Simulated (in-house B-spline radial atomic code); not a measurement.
# RPA and G0W0 on PBE0: Ra5+

Configuration [Xe] 4f14 5d10 6s2 6p3, highest spin, mean-field start PBE0. Computed with an all-electron radial atomic-structure program (B-spline basis): all electrons, scalar-relativistic (spin-free one-electron X2C), finite nucleus, each spin shell either full or empty, empty states to l = 9 with an (l + 1/2)⁻⁴ tail; G0W0 by contour deformation at full frequency.

Without the two-electron picture change, the correlation of inner shells comes somewhat too large for so heavy an element.

Spin-orbit coupling, left out, splits p levels strongly here.

Command:
```bash
python run_gw.py task.json out
```
Settings (radii: box in bohr, nucleus in fm):
```
Z                        88
electrons                83
configuration            [Xe] 4f14 5d10 6s2 6p3
hamiltonian              x2c
method                   pbe0
lmax                     9
rms_radius               5.7211
spin_polarised           True
box_radius               10.43
intervals                66
```

Run time, properties included: 17 s on 1 thread of Arm Neoverse N1, with other jobs on the host.

Energies (hartree):

```json
{"term": "mean-field total", "value": "-24975.87448"}
{"term": "Hartree-Fock functional on these orbitals", "value": "-24969.37901"}
{"term": "direct second order", "value": "-8.3854"}
{"term": "second-order exchange", "value": "2.0773"}
{"term": "SOSEX correction", "value": "1.9729"}
```

What is the RPA correlation energy, and what remains with SOSEX?

RPA gives -7.4722 hartree (-2.45 eV per electron); RPA + SOSEX gives -5.4993, and the second-order doubles -6.3081 hartree (no singles). SOSEX takes back 26 % of the RPA value.

Quasi-particle levels (eV):

```
  level  occupied  mean field  Σx - vxc     Σc  QP weight    G0W0
  6p up       yes      -64.33     -3.86      ?          ?       ?
6s down       yes      -81.70     -2.06  -2.83      0.961  -86.59
6p down        no      -58.22      5.95  -2.62      0.957  -54.89
```

G0W0 = mean field + (Σx - vxc) + Σc, with Σc (partial-wave tail included) taken at the quasi-particle energy. Only the outer levels were computed. Levels of low weight are left out.

Where does G0W0 put 6p up?

At -69.02 eV, with Σc = -0.83 eV and a quasi-particle weight of 0.958. The tabulated removal energy is 64 ± 2 eV (NIST, tabulated theory); the calculation leaves out spin-orbit coupling, Breit and QED terms, and what these don't explain is the method's own error.
